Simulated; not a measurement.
The gradient vanishes at this geometry of [ZnCl2]+ (point group D∞h).

```xyz
3

Zn     0.0006     0.0001     0.0007
Cl     1.5043     0.3637    -1.4641
Cl    -1.5049    -0.3638     1.4634
```
Charge +1, spin multiplicity 2.

Problem. A frequency calculation with B3LYP (VWN5)/def2-TZVP, unrestricted follows. What does it show?

Solution. Minimum. Vibrational wavenumbers (cm⁻¹): 78, 85, 312, 406. No other multiplicity that converged ends lower. At this point <S²> = 0.76.
